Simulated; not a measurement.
Question: Coulomb parameter of the 5f shell of the berkelium ion Bk+ in the model configuration [Rn] 5f8 7s1 7p1, as a second difference U = [E(n + 0.5) + E(n - 0.5) - 2 E(n)] / (0.5)^2 with all orbitals relaxed. "Bare": the charge of the atom changes with n. "Screened": the 7p shell takes up the change at fixed total charge, which measures U(5f,5f) + U(7p,7p) - 2 U(5f,7p). Calculated with a radial shooting solver on a logarithmic mesh with Libxc functionals: scalar-relativistic Kohn-Sham, SCAN, spin-unpolarised, spherical densities, finite nucleus; meta-GGA in the generalised Kohn-Sham scheme; Fermi nuclear charge, rms radius 5.82 fm (estimated from 0.836 A^(1/3) + 0.57 fm). Estimate both.

Answer: U(bare) = 12.950 eV, U(screened by 7p) = 5.738 eV, against the Slater integral F0(5f,5f) = 21.213 eV with frozen orbitals.

Timing: 5 timed runs behind this took 0.18 to 0.2 s of wall time each (median 0.18 s), on one thread (processor not recorded).
